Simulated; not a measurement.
Pa4+, 87 electrons, occupied as [Rn] 5f1. All-electron calculation, Dirac Kohn-Sham, PBE, spin-unpolarised, spherical densities, point nucleus; open shells are shared between the two j in proportion to 2j + 1. Program: a radial shooting solver on a logarithmic mesh with Libxc functionals.

Normalised radial functions P(r) = r R(r) (large component), r in bohr:

| r | 5d5/2 | 5f7/2 |
|---|---|---|
| 0.00239 | 0.0002 | 0.0000 |
| 0.00374 | 0.0006 | 0.0000 |
| 0.005807 | 0.0020 | 0.0000 |
| 0.009017 | 0.0066 | 0.0001 |
| 0.014 | 0.0207 | 0.0003 |
| 0.02174 | 0.0596 | 0.0016 |
| 0.03376 | 0.1517 | 0.0070 |
| 0.05241 | 0.3160 | 0.0276 |
| 0.08138 | 0.4664 | 0.0907 |
| 0.1264 | 0.3090 | 0.2305 |
| 0.1962 | -0.3203 | 0.4033 |
| 0.3046 | -0.6546 | 0.3780 |
| 0.473 | 0.1976 | -0.0616 |
| 0.7345 | 1.1687 | -0.6679 |
| 1.14 | 0.9109 | -0.8955 |
| 1.771 | 0.2554 | -0.6491 |
| 2.749 | 0.0221 | -0.2626 |
| 4.269 | 0.0004 | -0.0471 |

5d5/2: eigenvalue -127.14 eV, 2 radial nodes at r = 0.161, 0.441 bohr, <r> = 0.915 bohr, 90 % of the charge inside 1.33 bohr. 5f7/2: eigenvalue -37.361 eV, 1 radial node at r = 0.452 bohr, <r> = 1.40 bohr, 90 % of the charge inside 2.20 bohr.

Cost: the run behind this took 0.28 s of wall time on one thread (processor not recorded).
